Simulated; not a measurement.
Reactions of `O[SiH](Cl)[SiH2]F`.

Computed with an electronic-structure code on PBE0-D4/def2-TZVP structures; ΔE is electronic, products minus reactants. CBS: MP2 limit from def2 TZ/QZ plus the TZ coupled-cluster correction, frozen cores. This one scheme is used for every species. Functionals use def2-TZVPP. Elements past krypton have def2 core potentials. For Br, Sn outer-core shells are correlated without core-valence functions, which leaves a few kJ/mol of doubt a bond. Scalar relativity is left out up to krypton. Each species was taken in one conformer, which may not be the lowest.

```csv
reaction,HF/CBS(def2) (kJ/mol),ωB97M-V (kJ/mol)
`O[SiH](Cl)[SiH2]F` + `O[SiH](F)N[SiH3]` → `O[Si@H](F)N[Si@H](O)Cl` + `F[SiH2][SiH3]`,-37,-46
`O[SiH](Cl)[SiH2]F` + `[SiH3]O[SiH](S)Cl` → `O[Si@H](Cl)[Si@H](F)Cl` + `[SiH3]O[SiH2]S`,-2,-2
`O[SiH](Cl)[SiH2]F` + `B[SiH](B)F` → `O[SiH2][SiH2]F` + `B[SiH](F)BCl`,17,12
`O[SiH](Cl)[SiH2]F` + `N#CB(Cl)Cl` → `N#C[SiH](Cl)[SiH2]F` + `OB(Cl)Cl`,-40,-37
`O[SiH](Cl)[SiH2]F` + `O[Si](O)(F)F` → `O[SiH](Cl)O[Si](O)(F)F` + `F[SiH3]`,-179,-158
`O[SiH](Cl)[SiH2]F` + `[OH][Sn]([OH])([F])[Cl]` → `O[SiH](F)[SiH2]F` + `[OH][Sn]([OH])([Cl])[Cl]`,-85,-74
`O[SiH](Cl)[SiH2]F` + `N[SiH2]CF` → `N[SiH](O)Cl` + `FC[SiH2][SiH2]F`,-32,-33
`O[SiH](Cl)[SiH2]F` + `C[SiH](F)N[SiH](O)O` → `C[SiH](F)[SiH2]F` + `O[SiH](O)N[SiH](O)Cl`,-4,-4
`O[SiH](Cl)[SiH2]F` + `C[O][Al]([OH])[Br]` → `O[SiH2][SiH](O)Cl` + `C[O][Al]([F])[Br]`,-3,-6
`O[SiH](Cl)[SiH2]F` + `F[SiH](F)Cl` → `O[Si@H](Cl)[Si@H](F)Cl` + `F[SiH2]F`,0,-1
```

Problem. Give the CCSD(T)/CBS values in the same order. (Best estimate.)

Solution. The calculation gave: -44, -2, 11, -35, -155, -75, -33, -4, -7, -1 kJ/mol.

Largest T1 diagnostic: 0.014, for `[OH][Sn]([OH])([F])[Cl]`.

Wall-clock times of runs on species here (5 to 15 atoms): PBE0-D4/def2-TZVPP single point (30 runs), 0.55 to 19 s each on 2 to 4 threads, plus one NVIDIA H100 GPU for 3 of the runs; PBE0-D4/def2-TZVP vibrational analysis (22 runs), 4.1 s to 7 min each on 2 to 4 threads, plus one NVIDIA H100 GPU for one of the runs. They ran on various AMD EPYC, Arm Neoverse and Intel Xeon processors (where recorded). Some hosts and some GPUs were shared, so the times are rough. The program was a development build.
